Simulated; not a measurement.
A barrier at the coupled-cluster level

Start structure (CH₆ClNOSi, singlet), relaxed at PBE0-D4/def2-TZVP:

| atom | x (Å) | y (Å) | z (Å) |
| --- | --- | --- | --- |
| Si1 | -0.6165 | 0.5048 | 0.9489 |
| N2 | 0.7226 | 0.1610 | -0.0342 |
| C3 | 0.8305 | -0.9910 | -0.9056 |
| O4 | -1.9979 | 0.6148 | 0.0838 |
| H5 | -1.9877 | 1.2025 | -0.6748 |
| H6 | -0.9485 | -0.4851 | 1.9915 |
| Cl7 | -0.1293 | 2.2716 | 1.8857 |
| H8 | 1.5912 | 0.6338 | 0.1534 |
| H9 | 1.4477 | -1.7901 | -0.4797 |
| H10 | -0.1626 | -1.4062 | -1.0913 |
| H11 | 1.2504 | -0.7161 | -1.8778 |

The step: CH₆ClNOSi ([CH3][NH][SiH]([OH])[Cl]) → SiHClO ([O][SiH][Cl]) + CH₅N ([CH3][NH2]) (still joined by a long Si–N bond); bonds formed: N2–H5; bonds broken: O4–H5; bonds weakened to dative contacts: Si1–N2. Program: an electronic-structure code. Basis: def2-TZVPP and def2-QZVPP. Cores are frozen in the correlated methods. Extrapolation: Hartree–Fock as exp(−7.88 √X), correlation as X^−2.97. Energies below are by CCSD(T) at an estimated basis limit (MP2 extrapolated from triple and quadruple zeta, plus CCSD(T) − MP2 in triple zeta).

(1) What are the electronic barrier and the energy of the step, from the start structure to the end structure? (To be estimated.)

T1 diagnostic: at most 0.014.

Results:

(1) The calculation gives: Barrier 39.87 kcal/mol; step energy 23.48 kcal/mol (uphill); reverse barrier, their difference, 16.39 kcal/mol. Barrier and step energy count from the start structure, the reverse barrier from the end structure.

The saddle point: One imaginary mode of 1434i cm⁻¹.
| pair | start (Å) | saddle (Å) | end (Å) |
| --- | --- | --- | --- |
| N2–H5 | 2.97 | 1.25 | 1.02 |
| Si1–N2 | 1.70 | 1.84 | 1.93 |
| O4–H5 | 0.96 | 1.36 | 2.94 |

Zero-point energy (harmonic, PBE0-D4): ZPE is 50.15 kcal/mol at the start and 48.52 kcal/mol at the saddle, so the barrier goes from 39.87 to 38.23 kcal/mol.

Labels in which every atom is bracketed show which atoms are joined, not bond orders.

For scale, one of the runs: CCSD(T)/def2-TZVPP, 261 basis functions, launched by `dft run in.yaml --threads 8 --pin off --events-out ev --progress --plain --max-ram 19148MiB`. The run took 87 s on 8 CPU threads of an Arm Neoverse V2 (shared host), with 6.2 GiB of host memory at its peak.
